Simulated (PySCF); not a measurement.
Someone meant to run HF/STO-3G in PySCF on H2Al2Cl4O2, singlet, geometry from GFN2-xTB (such geometries of metal compounds can be far from the true shape).

The PySCF input:
```python
from pyscf import gto, scf

mol = gto.M(
    atom='''
Al    2.63719762    0.25010183   -0.01117089
Al   -2.63719762   -0.25010183    0.01117089
O    -0.21521174    2.26783460   -0.03279246
H    -0.38605946    4.06817479   -0.05882504
Cl    4.39013769    0.46566928    3.39259916
Cl    4.37076898    0.36518194   -3.42970941
O     0.21521174   -2.26783460    0.03279246
H     0.38605946   -4.06817479    0.05882504
Cl   -4.37076898   -0.36518194    3.42970941
Cl   -4.39013769   -0.46566928   -3.39259916
''',
    basis='sto-3g',
    charge=0,
    spin=0,
    verbose=4,
)

mf = scf.RHF(mol)
mf.kernel()
mf.analyze()
```

Output, abridged:

```
PySCF version 2.14.0

[INPUT] verbose = 4
[INPUT] num. atoms = 10
[INPUT] num. electrons = 112
[INPUT] charge = 0
[INPUT] spin (= nelec alpha-beta = 2S) = 0
[INPUT] symmetry False subgroup None
[INPUT] Mole.unit = angstrom
[INPUT] Symbol           X                Y                Z      unit          X                Y                Z       unit  Magmom
[...]
nuclear repulsion = 493.942777766784
number of shells = 38
number of NR pGTOs = 198
number of NR cGTOs = 66
basis = sto-3g
ecp = {}

******** <class 'pyscf.scf.hf.RHF'> ********
method = RHF
initial guess = minao
damping factor = 0
level_shift factor = 0
DIIS = <class 'pyscf.scf.diis.CDIIS'>
diis_start_cycle = 1
diis_space = 8
diis_damp = 0
SCF conv_tol = 1e-09
SCF conv_tol_grad = None
SCF max_cycles = 50
direct_scf = True
direct_scf_tol = 1e-13
Set gradient conv threshold to 3.16228e-05
Initial guess from minao.
init E= -2439.8760127433

WARN: HOMO -0.473277276499447 == LUMO -0.47314467708762

cycle= 1 E= -2443.2303591154  delta_E= -3.35  |g|= 0.218  |ddm|= 3.32

WARN: HOMO -0.1327647687963 == LUMO -0.132252786674265

cycle= 2 E= -2438.91314844003  delta_E= 4.32  |g|= 0.646  |ddm|= 6.36
[...]
cycle= 3 E= -2443.4911663154  delta_E= -4.58  |g|= 0.58  |ddm|= 6.29

WARN: HOMO -0.17684171456523 == LUMO -0.176840833073091

cycle= 4 E= -2443.78836118025  delta_E= -0.297  |g|= 0.301  |ddm|= 3.04
[...]
cycle= 5 E= -2443.81972596489  delta_E= -0.0314  |g|= 0.231  |ddm|= 0.183
[...]
cycle= 6 E= -2443.85803193688  delta_E= -0.0383  |g|= 0.0494  |ddm|= 0.409
[...]
cycle= 7 E= -2443.85921068801  delta_E= -0.00118  |g|= 0.0268  |ddm|= 0.0463
[...]
cycle= 8 E= -2443.85955200588  delta_E= -0.000341  |g|= 0.0145  |ddm|= 0.0248
[...]
cycle= 9 E= -2443.85966100441  delta_E= -0.000109  |g|= 0.00682  |ddm|= 0.0192
[...]
cycle= 10 E= -2443.85969401255  delta_E= -3.3e-05  |g|= 0.00079  |ddm|= 0.0173
[...]
cycle= 11 E= -2443.85969443535  delta_E= -4.23e-07  |g|= 0.000566  |ddm|= 0.00347
[...]
cycle= 12 E= -2443.85969475166  delta_E= -3.16e-07  |g|= 0.000307  |ddm|= 0.00194
[...]
cycle= 13 E= -2443.8596948105  delta_E= -5.88e-08  |g|= 0.000131  |ddm|= 0.000555
[...]
cycle= 14 E= -2443.85969506254  delta_E= -2.52e-07  |g|= 0.000121  |ddm|= 0.00326
[...]
cycle= 15 E= -2443.85969537519  delta_E= -3.13e-07  |g|= 0.000157  |ddm|= 0.00489
[...]
cycle= 16 E= -2443.85969624101  delta_E= -8.66e-07  |g|= 5.33e-05  |ddm|= 0.0178
[...]
cycle= 17 E= -2443.8596964732  delta_E= -2.32e-07  |g|= 1.16e-05  |ddm|= 0.0147
[...]
cycle= 18 E= -2443.85969647244  delta_E= 7.59e-10  |g|= 2.77e-05  |ddm|= 0.000466
[...]
Extra cycle  E= -2443.85969646395  delta_E= 8.49e-09  |g|= 7.34e-05  |ddm|= 0.00062
converged SCF energy = -2443.85969646395
**** SCF Summaries ****
Total Energy =                       -2443.859696463946420
Nuclear Repulsion Energy =             493.942777766784161
One-electron Energy =                -4388.634279939140470
Two-electron Energy =                 1450.831805708409547
Two-electron Coulomb Energy =         1614.385059943812394
DFT Exchange-Correlation Energy =     -163.553254235402846
HOMO-LUMO gap [eV] =                     1.468169586637401
**** MO energy ****
[...]
 ** Mulliken pop on meta-lowdin orthogonal AOs  **
 ** Mulliken pop  **
 ** Mulliken atomic charges  **
charge of    0Al =      0.98271
charge of    1Al =      0.98272
charge of    2O =     -0.08305
charge of    3H =      0.08728
charge of    4Cl =     -0.49356
charge of    5Cl =     -0.49329
charge of    6O =     -0.08305
charge of    7H =      0.08728
charge of    8Cl =     -0.49338
charge of    9Cl =     -0.49365
Dipole moment(X, Y, Z, Debye):  0.00385,  0.00037, -0.00009
```

Task: Find the mistake and give the fix.

Result: Coordinates in bohr were typed where the program reads ångström. The run ends without an error, but with the wrong result: -2443.85970 Eh against -2445.82627 Eh for the correct input (1234.0 kcal/mol). Signs: nuclear repulsion 493.94 Eh in place of 933.42 Eh. Mend: convert the coordinates to ångström or declare the unit.
```diff
     atom='''
-Al    2.63719762    0.25010183   -0.01117089
-Al   -2.63719762   -0.25010183    0.01117089
-O    -0.21521174    2.26783460   -0.03279246
-H    -0.38605946    4.06817479   -0.05882504
-Cl    4.39013769    0.46566928    3.39259916
-Cl    4.37076898    0.36518194   -3.42970941
-O     0.21521174   -2.26783460    0.03279246
-H     0.38605946   -4.06817479    0.05882504
-Cl   -4.37076898   -0.36518194    3.42970941
-Cl   -4.39013769   -0.46566928   -3.39259916
+Al    1.395545    0.132348   -0.005911
+Al   -1.395545   -0.132348    0.005911
+O    -0.113885    1.200086   -0.017353
+H    -0.204294    2.152785   -0.031129
+Cl    2.323161    0.246422    1.795286
+Cl    2.312911    0.193246   -1.814924
+O     0.113885   -1.200086    0.017353
+H     0.204294   -2.152785    0.031129
+Cl   -2.312911   -0.193246    1.814924
+Cl   -2.323161   -0.246422   -1.795286
 ''',
```
